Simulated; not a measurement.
All-electron atom: Mo+ in [Kr] 4d4.75 5s0.25 (fractional occupations, a model configuration). All-electron calculation, scalar-relativistic Kohn-Sham, r2SCAN, spin-polarised, spherical densities, finite nucleus; open shells are filled with parallel spins first (spin-orbit coupling, left out, can overturn this in heavy ions); meta-GGA in the generalised Kohn-Sham scheme; Fermi nuclear charge, rms radius 4.4091 fm. Program: a radial shooting solver on a logarithmic mesh with Libxc functionals.

Normalised radial functions P(r) = r R(r), r in bohr:

| r | 4d up | 5p up |
|---|---|---|
| 0.001602 | 0.0000 | 0.0003 |
| 0.002487 | 0.0000 | 0.0007 |
| 0.003893 | 0.0000 | 0.0016 |
| 0.006045 | 0.0001 | 0.0035 |
| 0.009461 | 0.0004 | 0.0077 |
| 0.01469 | 0.0013 | 0.0160 |
| 0.02299 | 0.0044 | 0.0320 |
| 0.0357 | 0.0136 | 0.0572 |
| 0.05543 | 0.0389 | 0.0868 |
| 0.08676 | 0.0999 | 0.0965 |
| 0.1347 | 0.2091 | 0.0422 |
| 0.2109 | 0.3326 | -0.0834 |
| 0.3274 | 0.3260 | -0.1503 |
| 0.5124 | 0.0313 | 0.0016 |
| 0.7957 | -0.4523 | 0.2319 |
| 1.235 | -0.7633 | 0.1692 |
| 1.934 | -0.6689 | -0.2324 |
| 3.002 | -0.3592 | -0.5399 |
| 4.699 | -0.1038 | -0.4559 |
| 7.297 | -0.0124 | -0.1664 |
| 11.42 | -0.0003 | -0.0202 |

4d up: eigenvalue -12.218 eV, 1 radial node at r = 0.529 bohr, <r> = 1.83 bohr, 90 % of the charge inside 2.93 bohr. 5p up (empty): eigenvalue -6.074 eV, 3 radial nodes at r = 0.159, 0.511, 1.53 bohr, <r> = 4.01 bohr, 90 % of the charge inside 5.95 bohr.

Time and hardware: the calculation behind this took 0.14 s on one thread (processor not recorded).
